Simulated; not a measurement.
All-electron atom: Co+ in [Ar] 3d8 (the NIST ground configuration). Calculated with a radial shooting solver on a logarithmic mesh with Libxc functionals: non-relativistic Kohn-Sham, PBE, spin-polarised, spherical densities, point nucleus; open shells are filled with parallel spins first.

Normalised radial functions P(r) = r R(r), r in bohr:

r         2p down  3s down
0.00186    0.0020   0.0559
0.002384   0.0032   0.0706
0.003055   0.0052   0.0888
0.003914   0.0085   0.1111
0.005016   0.0137   0.1380
0.006428   0.0221   0.1700
0.008237   0.0354   0.2069
0.01056    0.0564   0.2479
0.01353    0.0891   0.2910
0.01733    0.1390   0.3321
0.02221    0.2141   0.3645
0.02869    0.3281   0.3781
0.03677    0.4851   0.3583
0.04712    0.6973   0.2903
0.06038    0.9675   0.1612
0.07737    1.2845  -0.0322
0.09915    1.6140  -0.2716
0.1271     1.8946  -0.5070
0.1628     2.0433  -0.6548
0.2086     1.9837  -0.6175
0.2674     1.6916  -0.3313
0.3426     1.2291   0.1731
0.4391     0.7335   0.7432
0.5626     0.3442   1.1567
0.721      0.1198   1.2473
0.9239     0.0288   1.0244
1.184      0.0044   0.6545
1.517      0.0004   0.3224
1.944      0.0000   0.1185
2.491      0.0000   0.0307
3.193      0.0000   0.0051
4.091      0.0000   0.0005

2p down: eigenvalue -768.35 eV, 0 radial nodes, <r> = 0.226 bohr, 90 % of the charge inside 0.370 bohr. 3s down: eigenvalue -101.74 eV, 2 radial nodes at r = 0.0746, 0.317 bohr, <r> = 0.788 bohr, 90 % of the charge inside 1.18 bohr.

The run behind this needed 0.11 s on one thread (processor not recorded).
